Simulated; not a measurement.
Basis-set series for `[OH][AlH][CH2][SeH]`. Charge 0, multiplicity 1. Geometry: relaxed with PBE0-D4/def2-TZVP. It is one conformer, not always the lowest.

```
functional       basis  functions  energy (Eh)  HOMO (eV)  LUMO (eV)
   PBE0-D4    def2-SVP        103  -2759.38720      -6.80      -0.19
   PBE0-D4  def2-TZVPP        222  -2759.91030      -6.87      -0.45
   ωB97M-V    def2-SVP        103  -2759.70824      -8.91       1.67
   ωB97M-V  def2-TZVPP        222  -2760.23461      -9.00       1.26
```

Problem. Give the rows for def2-QZVPP. (Best estimate.)

Solution. The program gave:
```csv
functional,basis,functions,energy (Eh),HOMO (eV),LUMO (eV)
PBE0-D4,def2-QZVPP,423,-2759.97572,-6.89,-0.57
ωB97M-V,def2-QZVPP,423,-2760.29785,-9.02,0.87
```

Positive LUMOs are unbound and depend on the basis. Scalar relativity is left out up to krypton.

Wall times of runs on this molecule (9 atoms): PBE0-D4/def2-SVP single point, 1.2 s; PBE0-D4/def2-TZVP vibrational analysis, 2 min. They ran on 4 threads (processor not recorded). The program was a development build.
